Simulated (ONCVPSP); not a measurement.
# Pu, ONCV: configuration errors across variants

Pu, optimised norm-conserving Vanderbilt (ONCV), made with ONCVPSP 4.0.1 (LDA (Perdew-Wang 92), scalar-relativistic). Core [Xe] 4f14 5d10, reference 5f6 6s2 6p6 7s2. Waves: 6s+7s: rc 2.35 bohr, ncon 4, nbas 8, qcut 5.2 1/bohr, 2 projectors; 6p: rc 2.55 bohr, ncon 3, nbas 6, qcut 4.6 1/bohr, 2 projectors, debl 2.3 Ha; d scattering state at 0.13 Ha: rc 2.45 bohr, ncon 3, nbas 7, qcut 3.7 1/bohr, 2 projectors, debl 1.2 Ha; 5f: rc 1.60 bohr, ncon 4, nbas 8, qcut 12.3 1/bohr, 2 projectors, debl 1.9 Ha. Local part: polynomial inside 1.15 bohr (lpopt 5, dvloc0 1 Ha). Core correction: Teter function, fcfact 3.5, rcfact 1.65.

In the d channel the program set the typed energies aside and used 0.050, 1.250 Ha.

All-electron excitation energies from the reference (eV): (1) 5f6 6s2 6p6 7s1 6.571; (2) 5f6 6s2 6p6 7s0 18.548; (3) 5f5 6s2 6p6 6d1 7s2 1.805.

3 further variants failed, have other tests or another functional or relativity, and are left out.

A true bound ghost makes a file unfit for plane-wave use even where its test errors are small: the radial tests pick states by their node count and pass the ghost by.

Errors AE − PS in meV (a dash: test not solved or not reliable):

```csv
change,(1),(2),(3),bound ghosts,GHOST(+) flags above zero
base,-4.7,-14,+43,"s, p",d
p: debl 4.45,-4.7,-14,+39,s,"p, d"
f: rc 1.56,-4.7,-14,+42,"s, p",d
s: qcut 5.3,-4.7,-14,+43,"s, p",d
"all radii but the core radius scaled by about 0.88 (s 2.06, p 2.24, d 2.16, f 1.40 bohr); local potential polynomial inside 1.02 bohr (lpopt 5, dvloc0 1 Ha)",-4.8,-15,+16,"s, p",d
d: rc 1.98,-4.7,-14,+40,"s, p",d
"local potential polynomial inside 1.55 bohr (lpopt 4, dvloc0 4 Ha)",-4.7,-14,+38,none,s
```

Q: Give the same row for: local potential polynomial inside 1.15 bohr (lpopt 5, dvloc0 -2 Ha).

A: -4.7, -14, +35; bound ghosts: s, p; GHOST(+) flags above zero: d.

Timing: 8 timed runs behind this took 8.8 to 12 s of wall time each (median 9.8 s), on one thread (processor not recorded).
